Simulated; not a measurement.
Reactions of AlH5N2O (`[NH2][Al]([NH2])[OH]`).

Isolated molecules relaxed with PBE0-D4/def2-TZVP; ΔE leaves out vibrations. CBS: MP2 limit from def2 TZ/QZ plus the TZ coupled-cluster correction, frozen cores. Small cases extrapolate CCSD(T) itself. Functionals use def2-TZVPP. Each species was taken in one conformer, which may not be the lowest.

```csv
reaction,CCSD(T)/CBS(def2) (kJ/mol)
`[NH2][Al]([NH2])[OH]` + H₂O → `[NH2][Al]([OH])[OH]` + NH₃,-49
`[NH2][Al]([NH2])[OH]` + H₂ → `[NH2][AlH][NH2]` + H₂O,111
`[NH2][Al]([NH2])[OH]` + CH₃OH → `C[O][Al]([NH2])[NH2]` + H₂O,?
`[NH2][Al]([NH2])[OH]` + H₂S → `[NH2][Al]([OH])[SH]` + NH₃,-29
```

(1) Fill in the missing values. (Estimate.)

Largest T1 diagnostic: 0.011, for `[NH2][Al]([OH])[OH]`.

Extrapolated directly: `[NH2][Al]([NH2])[OH]` + H₂ → `[NH2][AlH][NH2]` + H₂O.

Results:

(1) The calculation gave: `[NH2][Al]([NH2])[OH]` + CH₃OH → `C[O][Al]([NH2])[NH2]` + H₂O: +2.8 kJ/mol.

Wall times of runs on species here: PBE0-D4/def2-TZVP vibrational analysis (10 runs), 0.15 s to 2.9 min each. They ran on 2 to 4 threads of AMD EPYC 7R13 or Intel Xeon Platinum 8259CL (where recorded). Some shared hosts; development build.
